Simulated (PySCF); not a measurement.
## input.py for AtBr

File input.py (PySCF 2.14):

```python
from pyscf import gto, scf

mol = gto.M(
    atom='At 0 0 0; Br 0 0 2.286',
    basis='def2-svpd',
    ecp={'At': 'def2-svpd'},
    charge=0,
    spin=0,
    verbose=4,
)
mf = scf.RHF(mol)
mf.kernel()
mf.dip_moment()
print('orbital energies (hartree):', mf.mo_energy[..., max(0, mol.nelec[1]-3):mol.nelec[0]+3].round(4))
```

```bash
$ OMP_NUM_THREADS=1 python input.py
```

It prints:

```
PySCF version 2.14.0

[INPUT] verbose = 4
[INPUT] num. atoms = 2
[INPUT] num. electrons = 60
[INPUT] charge = 0
[INPUT] spin (= nelec alpha-beta = 2S) = 0
[INPUT] symmetry False subgroup None
[INPUT] Mole.unit = angstrom
[INPUT] Symbol           X                Y                Z      unit          X                Y                Z       unit  Magmom
[INPUT]  1 At     0.000000000000   0.000000000000   0.000000000000 AA    0.000000000000   0.000000000000   0.000000000000 Bohr   0.0
[INPUT]  2 Br     0.000000000000   0.000000000000   2.286000000000 AA    0.000000000000   0.000000000000   4.319913920756 Bohr   0.0

nuclear repulsion = 202.55033226378
number of shells = 28
number of NR pGTOs = 153
number of NR cGTOs = 76
basis = def2-svpd
ecp = {'At': 'def2-svpd'}

******** <class 'pyscf.scf.hf.RHF'> ********
method = RHF
initial guess = minao
damping factor = 0
level_shift factor = 0
DIIS = <class 'pyscf.scf.diis.CDIIS'>
diis_start_cycle = 1
diis_space = 8
diis_damp = 0
SCF conv_tol = 1e-09
SCF conv_tol_grad = None
SCF max_cycles = 50
direct_scf = True
direct_scf_tol = 1e-13
Set gradient conv threshold to 3.16228e-05
Initial guess from minao.
init E= -2799.57933109731
  HOMO = -0.782198573161534  LUMO = -0.648847512271793  gap/eV = 3.62867
cycle= 1 E= -2832.50343737067  delta_E= -32.9  |g|= 1.94  |ddm|= 12.1
  HOMO = -0.0896217976004544  LUMO = 0.00404430033810854  gap/eV = 2.54878
cycle= 2 E= -2833.15703202025  delta_E= -0.654  |g|= 1.05  |ddm|= 5.35
  HOMO = -0.33451454848078  LUMO = 0.00696875871700797  gap/eV = 9.29223
cycle= 3 E= -2833.41875104509  delta_E= -0.262  |g|= 0.119  |ddm|= 1.47
  HOMO = -0.349085517000158  LUMO = 0.0127923783035939  gap/eV = 9.84720
cycle= 4 E= -2833.42277665124  delta_E= -0.00403  |g|= 0.0458  |ddm|= 0.192
  HOMO = -0.347855022871958  LUMO = 0.0159014330691392  gap/eV = 9.89832
cycle= 5 E= -2833.42324008923  delta_E= -0.000463  |g|= 0.0107  |ddm|= 0.0643
  HOMO = -0.34869873831788  LUMO = 0.0161235003436886  gap/eV = 9.92732
cycle= 6 E= -2833.4233359982  delta_E= -9.59e-05  |g|= 0.00249  |ddm|= 0.0342
  HOMO = -0.34863747125663  LUMO = 0.0161701885841836  gap/eV = 9.92692
cycle= 7 E= -2833.423342445  delta_E= -6.45e-06  |g|= 0.000912  |ddm|= 0.00802
  HOMO = -0.348714297179446  LUMO = 0.0161255559626738  gap/eV = 9.92780
cycle= 8 E= -2833.42334341197  delta_E= -9.67e-07  |g|= 0.000212  |ddm|= 0.00371
  HOMO = -0.348713639743468  LUMO = 0.016114226946172  gap/eV = 9.92747
cycle= 9 E= -2833.42334344897  delta_E= -3.7e-08  |g|= 5.07e-05  |ddm|= 0.000651
  HOMO = -0.348720011686533  LUMO = 0.0161095012304813  gap/eV = 9.92752
cycle= 10 E= -2833.42334345086  delta_E= -1.88e-09  |g|= 8.99e-06  |ddm|= 0.000141
  HOMO = -0.348718254785545  LUMO = 0.0161103825767697  gap/eV = 9.92749
cycle= 11 E= -2833.42334345091  delta_E= -4.82e-11  |g|= 1.63e-06  |ddm|= 2.2e-05
  HOMO = -0.348718221691543  LUMO = 0.0161104424254788  gap/eV = 9.92749
Extra cycle  E= -2833.42334345091  delta_E= -6.37e-12  |g|= 5.32e-07  |ddm|= 3.74e-06
converged SCF energy = -2833.42334345091
Dipole moment(X, Y, Z, Debye):  0.00000,  0.00000, -1.01383
orbital energies (hartree): [-0.4905 -0.3487 -0.3487  0.0161  0.0785  0.0785]
```

In short: E(SCF) = -2833.423343 Eh, 11 cycles, μz(SCF) = -1.01 D.

Hardware: Arm Neoverse V1, 1 thread, shared host. Wall time 1.5 s, peak memory 0.13 GiB.

Stability towards an unrestricted solution was not tested. The bond length is a typed value, not an optimised one.
